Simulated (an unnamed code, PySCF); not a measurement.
Pulling on the Cd1–H2 bond in CdFH (SMILES [F][CdH]) (multiplicity 1 held, fragments rigid). Energies count from the point at 1.635 Å.
Geometry at that point (charge 0, multiplicity 1):
```xyz
3

Cd     0.0000     0.0000    -0.2748
H      0.0000     0.0000    -1.9099
F      0.0000     0.0000     1.6778
```

R- and RO- levels are restricted; in cc, def2 and unpolarised 6-31G sets they are followed outwards from rest. Unrestricted levels (U-) break spin symmetry where that is lower. Curves can end on different states.

Correlated levels freeze the cores. Rows in LANL2DZ carry no dispersion term and start afresh at each structure. LANL2DZ brings its own core potentials from Na on.

Run with the unnamed code; PySCF for LANL2DZ rows.  In def2 rows elements past Kr take small-core potentials, without spin–orbit coupling.

Q: One of these levels gives 49.38 kcal/mol for the energy at R = 5.232 Å. Which one is it?
A) R-CCSD/def2-TZVPP
B) R-MP2/def2-TZVPP
C) U-HF/LANL2DZ
D) U-PBE/def2-TZVPP

A: C, U-HF/LANL2DZ. The others give 73.76 (U-PBE/def2-TZVPP), 109.39 (R-MP2/def2-TZVPP), 85.71 (R-CCSD/def2-TZVPP). With the bond pulled this far, R-CCSD ends too high, as does R-MP2: that is a failure of these methods on a closed-shell reference, not the bond's true energy.

Doubts at one or more of the structures used: a spin-contaminated determinant (U-HF/LANL2DZ, U-PBE/def2-TZVPP); a restricted determinant that unrestricted orbitals would lower (R-MP2/def2-TZVPP, R-CCSD/def2-TZVPP); other coupled-cluster roots lie near (R-CCSD/def2-TZVPP); T1 above 0.05 (R-CCSD/def2-TZVPP).
